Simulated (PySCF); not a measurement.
## Ionisation and electron attachment of `CCC1=C([N]C=O)CC1` (C7H10NO•)

Molecule: `CCC1=C([N]C=O)CC1` (C7H10NO•, doublet). Optimised structure (Å), atoms numbered from 1:
```
C     2.1148   -1.2986    0.5298
C     0.6023   -1.1332    0.5990
C     0.1382    0.2053    0.2127
C    -1.1272    0.7503   -0.0638
N    -2.3538    0.3393   -0.0163
C    -2.7905   -0.9283    0.0586
O    -2.3224   -1.8862   -0.5218
C    -0.5480    2.0946   -0.4352
C     0.8416    1.4749   -0.1501
H     2.6110   -0.5843    1.1831
H     2.3987   -2.3015    0.8373
H     2.4697   -1.1396   -0.4857
H     0.0965   -1.8673   -0.0428
H     0.2457   -1.3517    1.6149
H    -3.7351   -0.9924    0.6315
H    -0.8369    2.9089    0.2249
H    -0.7257    2.3894   -1.4664
H     1.5033    1.4011   -1.0136
H     1.3981    1.9378    0.6662
```

Computed at ωB97X-D3(BJ)/ma-def2-SVP // GFN2-xTB with PySCF (density fitting, grid level 2). The prefix ma- adds one diffuse s and one diffuse p function on all atoms but H. Thermal corrections: GFN2-xTB frequencies, unscaled, ideal gas at 298.15 K and 1 bar, quasi-RRHO entropy.

Frontier levels of the parent: HOMO -8.84 eV, LUMO -1.46 eV.

Oxidation to the singlet cation:
- Vertical ionisation energy (electronic): 8.53 eV
- Adiabatic ionisation energy (with zero-point energy): 8.31 eV
- Adiabatic, electronic part: 8.38 eV
- Vertical gap at the product's structure: 7.90 eV
- Largest changes of atomic charge: C3 0.25, N5 0.15, O7 0.08, H (on C2) 0.08

Oxidation to the triplet cation:
| Item | Value |
| --- | --- |
| Vertical ionisation energy (electronic) | 9.29 eV |
| Adiabatic ionisation energy (with zero-point energy) | 8.94 eV |
| Adiabatic, electronic part | 9.02 eV |
| Vertical gap at the product's structure | 8.66 eV |
| ⟨S²⟩ of the product | 2.018 |
| Largest spin populations | N5 0.92, C3 0.57, O7 0.29, C4 0.08 |
| Largest changes of atomic charge | N5 0.28, O7 0.18, C3 0.11 |

Reduction to the singlet anion:
| Property | Result |
| --- | --- |
| Vertical electron affinity (electronic) | 1.84 eV |
| Adiabatic electron affinity (with zero-point energy) | 2.31 eV |
| Adiabatic, electronic part | 2.32 eV |
| Vertical gap at the product's structure | 2.66 eV |
| Largest changes of atomic charge | N5 -0.23, C3 -0.19, O7 -0.16 |

Vertical electron affinity to the triplet anion: -1.28 eV. The extra electron is not bound at this structure, the number hangs on the basis, and the ion was not relaxed.

Known limits: ma-def2-SVP is a small basis, whose errors can reach tens of kJ/mol.

Cost: a run of the PySCF calculation behind this (19 atoms in its input) took 8.7 min of wall time on one thread of Intel Xeon Platinum 8375C, with a peak memory of 0.77 GiB. The host was shared with other jobs.
